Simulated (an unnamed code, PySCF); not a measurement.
C₄H₈AlF (SMILES C=C[CH2][Al]([CH3])[F]), singlet, at a GFN2-xTB geometry (such geometries of metal compounds can be far from the true shape), with bond 14-11 at 2.4 times its length. Base run: CASSCF(2,4)/STO-3G run with PySCF.

The PySCF input:
```python
from pyscf import gto, scf, mcscf
import numpy

mol = gto.Mole()
mol.atom = '''
    Al    0.058214   -0.019939    0.878938
    C     0.131941   -1.079982   -0.839512
    C    -0.508660   -0.272596   -1.913945
    C     0.144813    0.468184   -2.796836
    H    -0.384291   -2.037215   -0.713135
    H     1.170374   -1.306867   -1.105385
    H    -1.592621   -0.296836   -1.936352
    H     1.221797    0.521011   -2.803537
    H    -0.367865    1.044085   -3.547924
    F    -0.218065    1.601456    0.695522
    C     0.269216   -0.710484    2.729813
    H     0.978230   -0.093084    3.289472
    H     0.627622   -1.740536    2.766852
    H    -1.988015   -0.625787    4.067042
'''
mol.basis = 'sto-3g'
mol.charge = 0
mol.spin = 0
mol.verbose = 4
mol.build()

mf = scf.RHF(mol)
mf.kernel()
mc = mcscf.CASSCF(mf, 4, 2)
mc.fix_spin_(ss=0.0)
mc.kernel()
occ = numpy.linalg.eigvalsh(mc.fcisolver.make_rdm1(mc.ci, mc.ncas, mc.nelecas))[::-1]
ss = mc.fcisolver.spin_square(mc.ci, mc.ncas, mc.nelecas)[0]
print('natural occupations', occ.round(4), ' <S^2>', round(ss, 4))
```

Programs used: unnamed code, PySCF; a row that names a program was run with it.

Each row names what was changed in the base input (with any setting that the change needs).

```csv
change,ΔE vs base (mEh),natural occupations,<S^2> of the state,outcome
base,0.000,1.30 0.70 0.00 0.00,0.00,converged
correction = SC-NEVPT2,-254.7,1.30 0.70 0.00 0.00,0.00,converged
"active space = 4 electrons, 5 orbitals",-40.724,1.89 1.30 0.70 0.11 0.00,0.00,converged
solver = newton,-0.005,1.30 0.70 0.00 0.00,0.00,converged
code = unnamed,0.011,-,-,converged
orbitals = fixed (CASCI),13.808,1.32 0.68 0.00 0.00,0.00,converged
orbitals = fixed (CASCI); correction = SC-NEVPT2,-253.7,1.32 0.68 0.00 0.00,0.00,converged
"active space = 8 electrons, 8 orbitals",-,-,-,not converged
conv_tol = 1e-5,0.000,1.30 0.70 0.00 0.00,0.00,converged
"active space = 2 electrons, 3 orbitals",0.001,1.30 0.70 0.00,0.00,converged
fix_spin_ = off,0.000,1.30 0.70 0.00 0.00,0.00,converged
```

Active orbitals are taken around the Fermi level unless the row says otherwise; CASSCF can end in different local minima, and two programs can end on different orbitals. State-averaged rows give the lowest state.
